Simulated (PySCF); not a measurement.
**Field gradients at the hydrogen positions**

C₇H₁₃PS.
Atom-mapped SMILES: `[CH:1]#[C:2][CH2:3][P:4]([CH2:5][CH3:6])[CH2:7][S:8][CH3:9]` (hydrogens: H10 on C1; H11, H12 on C3; H13, H14 on C5; H15, H16, H17 on C6; H18, H19 on C7; H20, H21, H22 on C9)

Cartesian coordinates in Å at the GFN2-xTB level; atoms count from 1:
```
atom  x, y, z in Å
C1    -2.8083   -0.4684    1.9925
C2    -2.1165    0.4313    1.6088
C3    -1.2587    1.4851    1.1313
P4     0.0440    0.9253   -0.0997
C5    -1.0823    0.0439   -1.2900
C6    -0.3148   -0.6028   -2.4362
C7     0.6491   -0.5372    0.8958
S8     2.0487   -1.4080    0.1282
C9     3.2764   -0.0788    0.2012
H10   -3.4297   -1.2386    2.3405
H11   -0.7344    1.9513    1.9725
H12   -1.8529    2.2569    0.6315
H13   -1.6754   -0.6980   -0.7466
H14   -1.7644    0.8041   -1.6852
H15    0.2619    0.1445   -2.9785
H16   -1.0042   -1.0772   -3.1322
H17    0.3720   -1.3590   -2.0632
H18   -0.1446   -1.2754    1.0209
H19    0.9765   -0.1876    1.8783
H20    4.1785   -0.4524   -0.2714
H21    2.8957    0.7848   -0.3389
H22    3.4731    0.1748    1.2396
```

Level: PBE0/pcSseg-1 (PySCF, non-relativistic); Q(2H) = 0.00286 b; rigid geometry, the same for H and D, with no vibrational averaging.

Question: Rank these positions by the coupling χzz of a deuteron there, largest first.
A. H10 (alkyne hydrogen)
B. H12 (methylene hydrogen)
C. H20 (methyl hydrogen)
D. H15 (methyl hydrogen)

Answer: A (267 kHz), C (215 kHz), D (210 kHz), B (202 kHz).

Q: What are Vzz, η and χzz (234.96 MHz × Q × Vzz) at all hydrogens?

A: 
| atom | bonded to | bond length (Å) | Vzz (au) | η | χzz (kHz) |
| --- | --- | --- | --- | --- | --- |
| H10 | C1 | 1.049 | 0.3975 | 0.00 | 267 |
| H11 | C3 | 1.095 | 0.2997 | 0.02 | 201 |
| H12 | C3 | 1.095 | 0.3006 | 0.03 | 202 |
| H13 | C5 | 1.094 | 0.2975 | 0.01 | 200 |
| H14 | C5 | 1.095 | 0.3016 | 0.03 | 203 |
| H15 | C6 | 1.089 | 0.3126 | 0.03 | 210 |
| H16 | C6 | 1.089 | 0.3151 | 0.02 | 212 |
| H17 | C6 | 1.088 | 0.3048 | 0.04 | 205 |
| H18 | C7 | 1.091 | 0.3033 | 0.03 | 204 |
| H19 | C7 | 1.093 | 0.3037 | 0.03 | 204 |
| H20 | C9 | 1.085 | 0.3193 | 0.04 | 215 |
| H21 | C9 | 1.087 | 0.3061 | 0.03 | 206 |
| H22 | C9 | 1.087 | 0.3140 | 0.03 | 211 |

Q: How does χzz go with the bond length over the 13 C–H bonds?

A: A straight-line fit has a slope of -14.3 kHz for each 0.01 Å, with a correlation coefficient of -0.99, over lengths from 1.049 to 1.095 Å. The longer bonds have the smaller couplings here.

Q: A static deuteron (I = 1) shows a doublet split by (3/2)χ, (3/4)χ(1 + η) and (3/4)χ(1 − η) with the field along z, y and x of the gradient. What are these for H19?

A: With |χ| = 204.1 kHz and η = 0.032: 306, 158 and 148 kHz, to first order and without motion.

One conformer (not necessarily the lowest) at the GFN2-xTB geometry, without solvent, vibrations or thermal averaging. GFN2-xTB bond lengths can be off by several hundredths of an ångström, more for odd bonds, and the gradients follow them. These gradients aren't converged with respect to the basis.

Timing: the PBE0/pcSseg-1 NMR shielding run behind this (22 atoms in its input) took 2.1 min on one thread (processor not recorded).
